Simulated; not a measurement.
The same substitution along the group B, Al, Ga, In.

Program: an electronic-structure code. Geometries: PBE0-D4/def2-TZVP. ΔE: electronic, gas phase. CCSD(T)/CBS adds triple-zeta CCSD(T) − MP2 to the extrapolated MP2 energy (def2 sets, frozen cores). This one scheme is used for every species. Double bonds are as drawn, so ΔE can hold a change between cis and trans. DFT in def2-TZVPP. Elements past krypton have def2 core potentials. For Br, Ga, In outer-core shells are correlated without core-valence functions, which leaves a few kJ/mol of doubt a bond. Scalar relativity is left out up to krypton. One conformer a species, not always the lowest.

```
                                                        reaction  ωB97X-V (kJ/mol)  CCSD/CBS(def2) (kJ/mol)  PBE-D4 (kJ/mol)
                         `CB(N)O` + `N=CBr` → `C/N=C\Br` + `NBO`                45                       48               36
`[CH3][Al]([NH2])[OH]` + `N=CBr` → `C/N=C\Br` + `[NH2][AlH][OH]`                45                       48               38
`[CH3][Ga]([NH2])[OH]` + `N=CBr` → `C/N=C\Br` + `[NH2][GaH][OH]`                38                       45               30
`[CH3][In]([NH2])[OH]` + `N=CBr` → `C/N=C\Br` + `[NH2][InH][OH]`                26                       34               18
```

(1) Give the CCSD(T)/CBS values in the same order. (An estimate is asked.)

Largest T1 diagnostic: 0.016, for `[NH2][InH][OH]`.

Results:

(1) The calculation gave: 45, 46, 43, 32 kJ/mol.

Wall-clock times of runs on species here (5 to 10 atoms): PBE-D4/def2-TZVPP single point (10 runs), 1.4 to 2.7 s each; wB97X-V/def2-TZVPP single point (10 runs), 3.9 to 7.5 s each; PBE0-D4/def2-TZVP relaxation (10 runs), 12 to 46 s each; PBE0-D4/def2-TZVP vibrational analysis (9 runs), 40 s to 2.7 min each. They ran on 2 to 4 threads of various AMD EPYC, Arm Neoverse and Intel Xeon processors (where recorded). Some hosts were shared, and the program was a development build.
